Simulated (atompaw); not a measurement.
**How hard is this hydrogen (H) PAW (atompaw) potential?**

hydrogen (H), PAW, made with atompaw 4.2.0.5 (PBEsol, scalar-relativistic). Core none, reference 1s0.5 (charge +0.5). Waves: 1s (bound): rc 1.60 bohr; 1s channel at -0.4 Ry: rc 1.60 bohr; 2p channel at 0.15 Ry: rc 1.60 bohr; 2p channel at 1.25 Ry: rc 1.60 bohr. Local part: troulliermartins scheme with l = 2 at 0 Ry, radius 1.35 bohr. Core correction: none. Augmentation charge: gaussian compensation charge, radius 1.55 bohr; PAW radius 1.60 bohr; waves and projectors: custom rrkj gramschmidtortho.

The pseudo-atom Hamiltonian at the reference potential is diagonalised in spherical Bessel functions j_l(qr) that vanish at 20 bohr, with q² up to the cutoff. All-electron valence levels (Ry): 1s -0.9131.

How do the lowest levels (Ry) of each channel move with the cutoff, and are there ghosts?

| cutoff (Ry) | s #1 | p #1 | d #1 | d #2 | f #1 | f #2 | Σ f·Δε (mRy) |
| --- | --- | --- | --- | --- | --- | --- | --- |
| 8 | -0.8947 | -0.1159 | -0.0094 | 0.0843 | 0.0425 | 0.1692 | 9.2 |
| 10 | -0.9044 | -0.1161 | -0.0094 | 0.0843 | 0.0425 | 0.1692 | 4.3 |
| 12 | -0.9094 | -0.1162 | -0.0094 | 0.0843 | 0.0425 | 0.1692 | 1.8 |
| 15 | -0.9117 | -0.1162 | -0.0094 | 0.0843 | 0.0425 | 0.1692 | 0.7 |
| 18 | -0.9129 | -0.1163 | -0.0094 | 0.0843 | 0.0425 | 0.1692 | 0.1 |
| 21 | -0.9130 | -0.1163 | -0.0094 | 0.0843 | 0.0425 | 0.1692 | 0.0 |
| 400 | -0.9131 | -0.1163 | -0.0094 | 0.0843 | 0.0425 | 0.1692 | 0.0 |

Result: no extra level below or beside the all-electron valence levels (s, p, d, f tested); 10 mRy is reached at 8 Ry and 1 mRy at 15 Ry.

Cost: the atompaw run behind this took 0.7 s of wall time on one thread (processor not recorded).
